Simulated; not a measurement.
Input (CCSD(T)/def2-TZVPPD):
A basis named .json is the Basis Set Exchange file of that set.

Input:
```yaml
crystal:
  periodic: [false, false, false]
  atoms:
    - {symbol: Os, position_ang: [-0.00000000, -0.00000000, -0.38114701]}
    - {symbol: O, position_ang: [0.00000000, 0.00000000, 2.56525717]}
    - {symbol: C, position_ang: [0.00000000, 0.00000000, 1.40751920]}
basis:
  gaussian:
    orbitals: def2-TZVPPD.json
total_charge: 1
magnetization: {spin_polarized: true, initial_magnetization: 3}
correlation: {method: ccsd_t, electrons: outside_noble_gas}
```

Output:

```
Functional definition: HF
integrals: 0.43 GiB planned
877 factors; integrals over basis functions are off by at most 1.0e-3 eV
mean field: 0.38 GiB planned
mean field evaluation 1: about -5498.0877 eV, gradient 4.5e1 eV
mean field evaluation 2: about -5498.0966 eV, gradient 4.5e1 eV
mean field evaluation 4: about -5506.7222 eV, gradient 4.7e0 eV
mean field evaluation 8: about -5506.9687 eV, gradient 3.3e-1 eV
mean field evaluation 16: about -5506.9787 eV, gradient 9.2e-7 eV
mean field evaluation 32: about -5506.9693 eV, gradient 3.4e-1 eV
mean field evaluation 64: about -5501.5958 eV, gradient 8.4e0 eV
mean field evaluation 96: about -5505.7432 eV, gradient 8.3e-1 eV
mean field evaluation 128: about -5505.0474 eV, gradient 2.4e0 eV
mean field evaluation 160: about -5504.6145 eV, gradient 2.2e-2 eV
mean field evaluation 192: about -5504.5877 eV, gradient 5.7e-1 eV
mean field evaluation 224: about -5503.4935 eV, gradient 6.0e-1 eV
mean field evaluation 256: about -5502.6778 eV, gradient 4.2e-2 eV
mean field evaluation 288: about -5504.6039 eV, gradient 3.6e-1 eV
mean field evaluation 320: about -5505.9085 eV, gradient 5.4e-2 eV
mean field evaluation 352: about -5505.7316 eV, gradient 1.0e-3 eV
mean field evaluation 384: about -5505.8342 eV, gradient 4.5e-1 eV
mean field evaluation 416: about -5503.5252 eV, gradient 1.1e-1 eV
mean field evaluation 448: about -5499.5406 eV, gradient 3.9e1 eV
mean field evaluation 480: about -5505.3603 eV, gradient 3.5e-1 eV
mean field -5506.97865075 eV, -202.3777326510 hartree, gradient 3.5e-6 eV, S^2 3.785690; 10 other end points of the search recorded, 0 dependent functions left out
determinant -5506.97865075 eV, -202.3777326510 hartree, with singles and doubles -5522.36382497 eV, -202.9431273749 hartree
determinant -5505.90876176 eV, -202.3384149558 hartree, with singles and doubles -5521.24232780 eV, -202.9019131141 hartree
determinant -5505.73164460 eV, -202.3319060199 hartree, with singles and doubles -5521.10696960 eV, -202.8969387922 hartree
determinant -5504.61457427 eV, -202.2908544425 hartree, with singles and doubles -5519.86079857 eV, -202.8511428516 hartree
determinant -5503.52489764 eV, -202.2508095651 hartree, with singles and doubles -5519.01280978 eV, -202.8199798382 hartree
6 core orbitals not correlated
reference -5506.97865075 eV, -202.3777326510 hartree; 10, 7 occupied and 120, 123 virtual orbitals, 877 factors
second order -15.65543640 eV of doubles, -0.00000000 eV of singles
coupled cluster: 0.99 GiB planned
cycle   1  -15.25623553 eV  change    -1.1e0 eV  update   2.2e-2
cycle   2  -15.30030551 eV  change   -4.4e-2 eV  update   5.8e-3
cycle   3  -15.29511464 eV  change    5.2e-3 eV  update   3.3e-3
cycle   4  -15.29708108 eV  change   -2.0e-3 eV  update   1.5e-3
cycle   5  -15.29810253 eV  change   -1.0e-3 eV  update   8.0e-4
cycle   6  -15.29858871 eV  change   -4.9e-4 eV  update   3.4e-4
cycle   7  -15.29877916 eV  change   -1.9e-4 eV  update   1.5e-4
cycle   8  -15.29880835 eV  change   -2.9e-5 eV  update   7.4e-5
cycle   9  -15.29879262 eV  change    1.6e-5 eV  update   3.3e-5
cycle  10  -15.29876974 eV  change    2.3e-5 eV  update   1.4e-5
cycle  11  -15.29877128 eV  change   -1.5e-6 eV  update   6.7e-6
perturbative correction -0.86872331 eV, -0.0319249929 hartree
Total energy: -5523.14614534 eV, -202.9718771185 hartree
```

This state (charge 1, quartet) is run at the relaxed geometry of the species with charge 0 and multiplicity 3.
